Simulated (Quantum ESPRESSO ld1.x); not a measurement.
Question: At III, configuration [Hg] 6p3. All-electron calculation, Dirac Kohn-Sham, PBE, spin-unpolarised, spherical densities, point nucleus; open shells are shared between the two j in proportion to 2j + 1. Program: ld1.x of Quantum ESPRESSO 7.5. Some entries of the table are withheld. Estimate them.

orbital,occ.,eigenvalue (Ry),r(max) (bohr)
1s1/2,2,-7039.53,0.009289
2s1/2,2,-1276.09,0.05453
2p1/2,2,-1226.96,0.03964
2p3/2,4,-1035.81,0.04771
3s1/2,2,-312.357,0.1535
3p1/2,2,-290.166,0.1428
3p3/2,4,-247.072,0.1590
3d3/2,4,-211.066,0.1231
3d5/2,6,-202.008,0.1275
4s1/2,2,-74.6366,0.3439
4p1/2,2,-64.9093,0.3409
4p3/2,4,-54.1476,0.3733
4d3/2,4,-38.4169,0.3632
4d5/2,6,-36.4109,0.3729
4f5/2,6,-15.9145,0.3254
4f7/2,8,-15.4372,0.3298
5s1/2,2,-15.0631,0.7370
5p1/2,2,(1),0.7676
5p3/2,4,(2),0.8421
5d3/2,4,-4.46880,0.9496
5d5/2,6,-4.17938,0.9773
6s1/2,2,-2.72777,1.694
6p1/2,1,-1.89826,(3)
6p3/2,2,-1.62060,(4)
7s1/2,0,-0.82059,4.061
5f5/2,0,-0.41001,3.395
5f7/2,0,-0.40696,3.473

Answer: 
(1) 5p1/2 eigenvalue (Ry): -11.5918
(2) 5p3/2 eigenvalue (Ry): -9.39955
(3) 6p1/2 r(max) (bohr): 1.916
(4) 6p3/2 r(max) (bohr): 2.136

The run behind this took 1.6 s (wall time) on one thread (processor not recorded).
